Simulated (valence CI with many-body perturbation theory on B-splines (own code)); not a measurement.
## Ts67+: key properties

Level of theory: relativistic CI+MBPT: four valence electrons over a frozen Dirac-Fock core [Kr] 4d10, a basis of 8 s, 8 p, 9 d, 9 f, 6 g, 3 h, 2 i functions for each j, with the one-electron correlation potential Σ1, the two-electron term Σ2, the three-electron term Σ3, Breit, model QED; selected CI, second order for the rest, scaled by the run's own slope (own B-spline code, finite nucleus).

No measured spectrum was set against this ion. As an estimate, large intervals hold to a few tenths of a per cent, small ones and those within an open d or f shell to about a per cent. Only levels of the ground parity were solved; by the run's estimate the other parity begins above the list, which can be wrong where configurations are misplaced. The start configuration was taken from a lighter ion of the sequence.

Levels are named by their leading jj configuration (3d3/2^4 stands for four electrons in 3d with j = 3/2), which in mixed levels can hold well under half, so a name can repeat and another be missing.

Rates and lifetimes use the calculated energies. Strong lines usually hold to 10 to 20 %, long lifetimes can be off by a factor of two.

(1) What is the ground level?

(2) What is the ionisation energy?

(3) Name the longest-lived excited levels whose lifetime is computed, and their main decay.

(4) How well does LS coupling describe the low levels?

Results:

(1) (4f5/2^4) J=4, composition 41 % 4f4 3H + 30 % 4f4 5I + 12 % 4f4 1G, g = 0.804.

(2) 4670.9 eV.

(3) (4f5/2^4) J=2 at 62835 cm⁻¹ lives 21.0 s, mostly by E2 to (4f5/2^4) J=4; (4f5/2^3 4f7/2) J=8 at 475350 cm⁻¹ lives 4.07 s, mostly by M1 to (4f5/2^3 4f7/2) J=7; (4f5/2^3 4f7/2) J=7 at 471950 cm⁻¹ lives 696 ms, mostly by M1 to (4f5/2^3 4f7/2) J=6.

(4) Among the lowest 20 levels the leading LS term, summed over configurations, holds 39 % on average. For single configurations the figures are 39 % in LS and 98 % in jj coupling. Terms mix most in the J = 5 level at 531090 cm⁻¹, where the leading one holds 25 %.

Time and hardware: the calculation behind this took 3.5 min of wall time on one thread of Intel Xeon at 2.3 GHz. The host was shared with other jobs.
